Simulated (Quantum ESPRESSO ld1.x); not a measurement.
Input file for ld1.x (Quantum ESPRESSO 7.5):

```
 &input
    atom='Np',
    iswitch=1,
    rel=2,
    dft='PZ',
    config='[He] 2s2 2p1',
    rel_dist='average',
    verbosity='high',
    lsmall=.true.,
    prefix='ld1',
    max_out_wfc=37,
    file_charge='ld1.rho',
 /
```

Command: `OMP_NUM_THREADS=1 ld1.x < ld1.in > ld1.out`

Output (excerpt):

```
     Program LD1 v.7.5 starts

     --------------------------- All-electron run ----------------------------

     dirac relativistic calculation

     atomic number is 93.00
     dft =PZ   lsd =0 sic =0 latt =0  beta=0.20 tr2=1.0E-14
     Exchange-correlation= PZ
                           (   1   1   0   0   0   0   0)
     mesh =2143 r(mesh) =  99.82319 a.u. xmin = -8.00 dx = 0.00800
     1 Ry =  13.60569312 eV, c = 137.03599908

     n l j   nl                  e(Ry)          e(Ha)          e(eV)
     Spin orbit split results
     1 0 0.5 1S 1( 2.00)   -9623.086583022   -4811.543291511-130928.7629446
     2 0 0.5 2S 1( 2.00)   -2407.196982160   -1203.598491080 -32751.5834259
     2 1 0.5 2P 1( 0.33)   -2379.120062445   -1189.560031223 -32369.5774724
     2 1 1.5 2P 1( 0.67)   -2054.755407115   -1027.377703557 -27956.3715120
     Averaged results
     1 0     1S 1( 2.00)   -9623.086583022   -4811.543291511-130928.7629446
     2 0     2S 1( 2.00)   -2407.196982160   -1203.598491080 -32751.5834259
     2 1     2P 1( 1.00)   -2162.876958892   -1081.438479446 -29427.4401655

     final scf error:  4.9E-16 reached in  15 iterations

     Etot =  -26903.367138 Ry,  -13451.683569 Ha, -366038.957261 eV

     Ekin =   36617.905086 Ry,   18308.952543 Ha,  498211.979402 eV
     Encl =  -64068.907899 Ry,  -32034.453949 Ha, -871701.899597 eV
     Eh   =     745.443611 Ry,     372.721806 Ha,   10142.277012 eV
     Exc  =    -197.807936 Ry,     -98.903968 Ha,   -2691.314078 eV

     normalization and overlap integrals

     s(1S/1S) =  1.000000  <r> =   0.0134  <r2> =    0.0003  r(max) =   0.0079
     LC norm =  0.86863529 + SC norm =  0.13136471 =  1.00000000
     s(2S/2S) =  1.000000  <r> =   0.0538  <r2> =    0.0035  r(max) =   0.0465
     LC norm =  0.96711355 + SC norm =  0.03288645 =  1.00000000
     s(2P/2P) =  1.000000  <r> =   0.0432  <r2> =    0.0024  r(max) =   0.0338
     LC norm =  0.96727145 + SC norm =  0.03272855 =  1.00000000
     s(2P/2P) =  1.000000  <r> =   0.0528  <r2> =    0.0034  r(max) =   0.0416
     LC norm =  0.97190236 + SC norm =  0.02809764 =  1.00000000

     LC charge =  4.64185640 + SC charge =  0.35814360 =  5.00000000

     ------------------------ End of All-electron run ------------------------
```

Run on one thread of a shared host, so times are rough (Intel(R) Xeon(R) Processor @ 2.60GHz): 0.46 s of CPU time, 0.81 s wall, 15 iterations on 2143 mesh points.
